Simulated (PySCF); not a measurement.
**[Ac(H2O)]3+ at several levels of theory**

Computed with PySCF 2.14.0 (density fitting, no spin-orbit coupling) at the geometry relaxed with r2SCAN:

```xyz
4
[Ac(H2O)]3+ (singlet)
Ac    0.0000    0.0000   -0.0668
O     0.0000    0.0000    2.3445
H     0.7737    0.0000    2.9727
H    -0.7737    0.0000    2.9727
```

| level | basis | state | HOMO (eV) | gap (eV) | charge on Ac1 (e) | population of f-type functions on Ac1 (core shells left out) | dipole about the centre of mass (D) | largest force component (eV/Å) |
| --- | --- | --- | --- | --- | --- | --- | --- | --- |
| r2SCAN | Ac Stuttgart RSC 1997 with ECP60, O def2-SVP, H def2-SVP | singlet | -25.15 | 6.74 | 2.61 | 0.09 | 3.52 | 0.02 |
| TPSS | the same | singlet | -24.91 | 5.96 | 2.58 | 0.10 | 3.69 | 0.37 |
| PBE | the same | singlet | -24.85 | 5.73 | 2.56 | 0.10 | 3.75 | 0.48 |
| BLYP | the same | singlet | -24.72 | 5.57 | 2.55 | 0.10 | 3.74 | 0.39 |
| revPBE | the same | singlet | -24.78 | 5.72 | 2.56 | 0.10 | 3.70 | 0.29 |
| r2SCAN | Ac cc-pVDZ-X2C, O x2c-SVPall, H x2c-SVPall | singlet | -25.08 | 6.82 | 2.63 | 0.08 | 3.51 | 0.05 |

Charges are Mulliken's, which hang on the basis. The relaxation used the grid (50, 194), these runs (75, 302) or, all-electron (x2c bases, spin-free X2C Hamiltonian), (99, 590).

Q: What does r2SCAN with Ac Stuttgart RSC 1997 with ECP60, O def2-TZVP, H def2-TZVP give here?

A: state singlet, HOMO (eV) -25.09, gap (eV) 6.68, charge on Ac1 (e) 2.67, population of f-type functions on Ac1 (core shells left out) 0.08, dipole about the centre of mass (D) 3.55, largest force component (eV/Å) 0.37. Time: 13 s on 2 threads of AMD EPYC 9R45 96-Core Processor (Zen 5), with other jobs on the host, from free ions and atoms.

No frequency check is given that shows the relaxed geometry to be a minimum.
